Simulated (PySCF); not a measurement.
## How the method moves the HOMO and LUMO of `CSCC[SiH3]`

Species: C3H10SSi.
Structure used (PBE0-D3(BJ)/def2-SVP), in Å, numbered top down from 1:
```
atom  x, y, z in Å
C1    -2.7214   -0.1259   -0.0263
S2    -1.7773   -1.1770    1.0944
C3    -0.1287   -1.0743    0.3390
C4     0.5546    0.2811    0.4555
Si5    2.2975    0.3101   -0.2737
H6    -2.3823    0.9207   -0.0014
H7    -3.7654   -0.1562    0.3159
H8    -2.6818   -0.5027   -1.0600
H9     0.4526   -1.8509    0.8623
H10   -0.2043   -1.3977   -0.7131
H11   -0.0343    1.0596   -0.0595
H12    0.6055    0.5847    1.5146
H13    2.2538   -0.0198   -1.7329
H14    2.9120    1.6627   -0.1073
H15    3.1648   -0.7011    0.4077
```

Basis pcSseg-1 throughout (PySCF), one geometry. Isolated species at its PBE0-D3(BJ)/def2-SVP geometry (one conformer only).

How do the orbital energies, the gap and the dipole change with the method?

```json
{"method": "BLYP", "kind": "GGA", "HOMO (eV)": "-4.97", "LUMO (eV)": "0.02", "gap (eV)": "5.00", "μ (D)": "1.24", "SCF cycles": "14"}
{"method": "B97-D", "kind": "GGA", "HOMO (eV)": "-5.12", "LUMO (eV)": "0.06", "gap (eV)": "5.18", "μ (D)": "1.30", "SCF cycles": "14"}
{"method": "PBE", "kind": "GGA", "HOMO (eV)": "-5.14", "LUMO (eV)": "-0.10", "gap (eV)": "5.04", "μ (D)": "1.30", "SCF cycles": "14"}
{"method": "OPBE", "kind": "GGA", "HOMO (eV)": "-5.14", "LUMO (eV)": "0.10", "gap (eV)": "5.25", "μ (D)": "1.35", "SCF cycles": "14"}
{"method": "LDA", "kind": "LDA", "HOMO (eV)": "-5.23", "LUMO (eV)": "-0.35", "gap (eV)": "4.88", "μ (D)": "1.35", "SCF cycles": "13"}
{"method": "KT2", "kind": "GGA", "HOMO (eV)": "-5.24", "LUMO (eV)": "-0.25", "gap (eV)": "4.99", "μ (D)": "1.31", "SCF cycles": "14"}
{"method": "KT3", "kind": "GGA", "HOMO (eV)": "-5.24", "LUMO (eV)": "-0.11", "gap (eV)": "5.13", "μ (D)": "1.27", "SCF cycles": "14"}
{"method": "BP86", "kind": "GGA", "HOMO (eV)": "-5.25", "LUMO (eV)": "-0.14", "gap (eV)": "5.11", "μ (D)": "1.32", "SCF cycles": "14"}
{"method": "B3LYP", "kind": "global hybrid", "HOMO (eV)": "-6.13", "LUMO (eV)": "0.50", "gap (eV)": "6.62", "μ (D)": "1.31", "SCF cycles": "12"}
{"method": "B97-2", "kind": "global hybrid", "HOMO (eV)": "-6.13", "LUMO (eV)": "0.76", "gap (eV)": "6.89", "μ (D)": "1.38", "SCF cycles": "12"}
{"method": "PBE0", "kind": "global hybrid", "HOMO (eV)": "-6.37", "LUMO (eV)": "0.72", "gap (eV)": "7.09", "μ (D)": "1.39", "SCF cycles": "12"}
{"method": "mPW1PW91", "kind": "global hybrid", "HOMO (eV)": "-6.40", "LUMO (eV)": "0.76", "gap (eV)": "7.17", "μ (D)": "1.39", "SCF cycles": "12"}
{"method": "BHandHLYP", "kind": "global hybrid", "HOMO (eV)": "-7.46", "LUMO (eV)": "1.53", "gap (eV)": "8.99", "μ (D)": "1.38", "SCF cycles": "12"}
{"method": "CAM-B3LYP", "kind": "range-separated hybrid", "HOMO (eV)": "-7.69", "LUMO (eV)": "1.68", "gap (eV)": "9.37", "μ (D)": "1.35", "SCF cycles": "12"}
{"method": "wB97X-D", "kind": "range-separated hybrid", "HOMO (eV)": "-8.26", "LUMO (eV)": "2.48", "gap (eV)": "10.74", "μ (D)": "1.44", "SCF cycles": "12"}
{"method": "LC-wPBE", "kind": "range-separated hybrid", "HOMO (eV)": "-9.11", "LUMO (eV)": "2.90", "gap (eV)": "12.01", "μ (D)": "1.46", "SCF cycles": "12"}
{"method": "HF", "kind": "Hartree–Fock", "HOMO (eV)": "-9.20", "LUMO (eV)": "3.71", "gap (eV)": "12.92", "μ (D)": "1.49", "SCF cycles": "10"}
```

The HOMO spans 4.23 eV, from BLYP down to HF, and the gap runs from 4.88 eV (LDA) to 12.92 eV (HF). Over the methods BLYP (0 %), B97-D (0 %), PBE (0 %), OPBE (0 %), LDA (0 %), KT2 (0 %), KT3 (0 %), BP86 (0 %), B3LYP (20 %), B97-2 (21 %), PBE0 (25 %), mPW1PW91 (25 %), BHandHLYP (50 %), HF (100 %), a straight line through the gap against the share of exact exchange rises by 0.79 eV for each 10 % (correlation coefficient 0.999). The dipole ranges from 1.24 D (BLYP) to 1.49 D (HF). This basis has no diffuse functions.

Time and hardware: 17 timed runs behind this (inputs of 15 atoms) took 9.5 to 32 s of wall time each (median 25 s), on one thread of Arm Neoverse V1 or Intel Xeon Platinum 8488C. Of these: HF/pcSseg-1 NMR shielding, 9.5 s; mPW1PW91/pcSseg-1 NMR shielding, 13 s; wB97X-D/pcSseg-1 NMR shielding, 18 s; PBE/pcSseg-1 NMR shielding, 27 s; BP86/pcSseg-1 NMR shielding, 29 s; B97-D/pcSseg-1 NMR shielding, 32 s. This isn't a like-for-like benchmark. The hosts were shared with other jobs.
